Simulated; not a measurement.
`C[B](C)[ZnH]` + CH₃SH → `C[S][ZnH]` + `CBC` at 400 K and 1 bar (cleavage of the Zn–B bond).

Gas-phase electronic energies from the program, PBE0-D4/def2-TZVP geometries. CCSD(T)/CBS adds triple-zeta CCSD(T) − MP2 to the extrapolated MP2 energy (def2 sets, frozen cores). This one scheme is used for every species. Scalar relativity is left out up to krypton.

| species | CCSD(T)/CBS energy (Eh) | H − E (kJ/mol) | S (J/(mol·K)) |
| --- | --- | --- | --- |
| `C[B](C)[ZnH]` | -1883.46486 | 248.6 | 395.3 |
| CH₃SH | -438.22835 | 138.7 | 269.4 |
| `C[S][ZnH]` | -2216.62619 | 142.9 | 337.5 |
| `CBC` | -105.11307 | 246.9 | 312.0 |

H − E and S are ideal-gas, rigid-rotor, harmonic terms from PBE0-D4/def2-TZVP, for one conformer and one mirror image of each species. 1 Eh = 2625.50 kJ/mol, R = 8.31446 J/(mol·K).

Problem. By hand: ΔE, ΔH, ΔS and ΔG.

Solution. ΔE = (-2216.62619) + (-105.11307) − (-1883.46486) − (-438.22835) = -0.04605 Eh = -120.9 kJ/mol. Δ(H − E) = 142.9 + 246.9 − 248.6 − 138.7 = 2.5, so ΔH = -118.4 kJ/mol. ΔS = 337.5 + 312.0 − 395.3 − 269.4 = -15.2 J/(mol·K). ΔG = -118.4 − 400 × (-15.2)/1000 = -112.3 kJ/mol.

Problem. By hand: the equilibrium constant, and the temperature at which ΔG would vanish if ΔH and ΔS stayed fixed.

Solution. log₁₀ K = −ΔG/(RT ln 10) = 14.7. ΔG = 0 at ΔH/ΔS = 7789 K, far beyond where these terms or the molecules hold.

ΔH outweighs TΔS. A doubt of 5 kJ/mol in ΔE shifts log₁₀ K by 0.7 here. Other conformers and mirror images would add mixing entropy, several J/(mol·K) or more a flexible species. Modes under 60 cm⁻¹, often nearly free rotors, make the harmonic entropy too high. These are equilibria of isolated gas molecules and say nothing of rates. Largest T1 diagnostic: 0.014 (customary marks: 0.02 for closed shells, 0.045 for open ones).

Wall-clock times of runs on species here (6 to 11 atoms): PBE0-D4/def2-TZVP relaxation (4 runs), 2.7 to 31 s each; PBE0-D4/def2-TZVP vibrational analysis (4 runs), 7.5 s to 2.2 min each. They ran on 2 to 4 threads of Arm Neoverse V2 or Intel Xeon 6975P-C (where recorded). Some hosts were shared with other jobs. The program was a development build.
